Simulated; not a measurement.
Results of a calculation; reference values are marked as such.
All-electron atom: H I in 1s0.75 2p0.25 (fractional occupations, a model configuration). Level of theory: Dirac Kohn-Sham, PBE, spin-unpolarised, spherical densities, finite nucleus; open shells fill j = l - 1/2 first; Gaussian nuclear charge, rms radius 0.8783 fm (a radial shooting solver on a logarithmic mesh with Libxc functionals).

Unscreened Slater integrals over Kohn-Sham orbitals (cm^-1). Large and small components are both included. Empty in this configuration: 2s1/2.

integral,value
"F0(2p1/2,2p1/2)",19797
"F0(2p1/2,1s1/2)",27460
"G1(2p1/2,1s1/2)",1748.9
"F0(2p1/2,2s1/2)",20531
"G1(2p1/2,2s1/2)",13304
"F0(1s1/2,1s1/2)",135900
"F0(1s1/2,2s1/2)",29463
"G0(1s1/2,2s1/2)",1632.8
"F0(2s1/2,2s1/2)",21377

Time and hardware: the calculation behind this took 0.11 s of wall time on one thread of Intel Xeon Platinum 8259CL. The host was shared, so the time is rough.
